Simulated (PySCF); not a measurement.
# What settings do to a single point of [Eu(Cp)]2+

The sound run of [Eu(Cp)]2+ (singlet in the valence; each metal's 4f electrons, 6 of them, lie in its core potential, out of spins and levels) uses PySCF 2.14.0, RKS PBE0, Eu lcecp-1-SVP with ECP52, C def2-SVP, H def2-SVP; non-relativistic Hamiltonian with scalar-relativistic core potentials where named; density fitting; no spin-orbit coupling, grid (50, 194), threshold 1e-8 Eh and 55 cycles, at the relaxed geometry:

```xyz
11

Eu    0.0000    0.0000   -0.6267
C     1.2101    0.0000    1.6129
C     0.3739    1.1509    1.6129
C    -0.9790    0.7113    1.6129
C    -0.9790   -0.7113    1.6129
C     0.3739   -1.1509    1.6129
H     2.3045    0.0000    1.6592
H     0.7121    2.1918    1.6592
H    -1.8644    1.3546    1.6592
H    -1.8644   -1.3546    1.6592
H     0.7121   -2.1918    1.6592
```

There Eu1 has a Mulliken charge of 1.52 e and the dipole about the centre of mass is 2.97 D. Each run below changes one thing and starts from free metal ions and neutral atoms unless it says otherwise; with 55 cycles, smearing, a level shift and second-order steps follow where DIIS fails, and their cycles count. Energy shifts count from the sound run. On f atoms grids over 110 angular points are at least (60, 302).

```
                                          change    outcome  cycles  energy shift (eV)  largest force component (eV/Å)  charge on Eu1 (e)  dipole about the centre of mass (D)
charge changed by +1, spin kept, limit 77 cycles    refused       –                  –                               –                  –                                    –
                                 threshold 0.001  converged       6             0.0007                            0.03               1.53                                 3.05
```

One further run converged with energy shift (eV) -0.0150, largest force component (eV/Å) 0.06, charge on Eu1 (e) 1.52, dipole about the centre of mass (D) 2.97. Which change was it?
A. all coordinates × 0.94
B. H11 put 1.1 Å from Eu1, limit 65 cycles
C. grid (30, 86)

C.

And the other changes listed?


```json
{"change": "H11 put 1.1 Å from Eu1, limit 65 cycles", "outcome": "converged", "cycles": "13", "energy shift (eV)": "15.88", "largest force component (eV/Å)": "29.20", "charge on Eu1 (e)": "1.40", "dipole about the centre of mass (D)": "2.71"}
{"change": "all coordinates × 0.94", "outcome": "converged", "cycles": "10", "energy shift (eV)": "1.65", "largest force component (eV/Å)": "3.54", "charge on Eu1 (e)": "1.44", "dipole about the centre of mass (D)": "2.74"}
```

Unsound on purpose, so not properties of the compound: H11 put 1.1 Å from Eu1, limit 65 cycles.

Forces carry noise of the integration grid, about 0.01 to 0.03 eV/Å.

An lcecp potential fixes the number of 4f electrons, so in runs with it no electron can move into or out of that shell.

Cost: 6 of the runs behind this (PySCF; inputs of 11 atoms) took 5.6 to 37 s of wall time each (median 9.1 s), on 2 threads of Arm Neoverse V1. The hosts were shared with other jobs, which can slow a run.
